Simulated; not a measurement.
Computed with an electronic-structure code on PBE0-D4/def2-TZVP structures; ΔE is electronic, products minus reactants. CCSD(T)/CBS is the MP2 limit (def2-TZVPP, def2-QZVPP) plus CCSD(T) − MP2 in def2-TZVPP, frozen cores. Functionals use def2-TZVPP. For Br outer-core shells are correlated without core-valence functions, which leaves a few kJ/mol of doubt a bond. Scalar relativity is left out up to krypton. Each species was taken in one conformer, which may not be the lowest.

`OBCCBr` + `CSC=N` → `CSC(=N)BO` + `CCBr`  (formal exchange of groups at a B–C bond)

Task: Is it downhill or uphill in electronic energy at CCSD(T)/CBS, and by how much? (An estimate is asked.)

Result: The calculation gave: Downhill: ΔE = -2.3 kcal/mol.

Task: What do these levels give: r2SCAN-D4, B2PLYP, HF/def2-TZVPP, SCS-MP2/def2-QZVPP, HF/CBS(def2), CCSD/CBS(def2)? (Estimate.)

Result: The calculation gave: r2SCAN-D4 -2.9, B2PLYP -2.5, HF/def2-TZVPP 0.3, SCS-MP2/def2-QZVPP -1.9, HF/CBS(def2) 0.4, CCSD/CBS(def2) -1.4 kcal/mol.

Largest T1 diagnostic among the species: 0.015.

In def2-TZVPP, CCSD(T) changes the Hartree–Fock value by −2.6 kcal/mol (the triples alone add −0.8 kcal/mol) and MP2 changes it by −2.4 kcal/mol. From PBE to PBE0 (25 % exact exchange), in def2-TZVPP and without D4, ΔE moves by +1.2 kcal/mol.

Wall-clock times of runs on species here (8 to 12 atoms): PBE0-D4/def2-TZVPP single point (4 runs), 2.5 to 6 s each; CCSD(T)/def2-TZVPP single point (4 runs), 27 s to 7.9 min each. They ran on 2 to 4 threads of various Arm Neoverse and Intel Xeon processors (where recorded). Some hosts were shared with other jobs. The program was a development build.
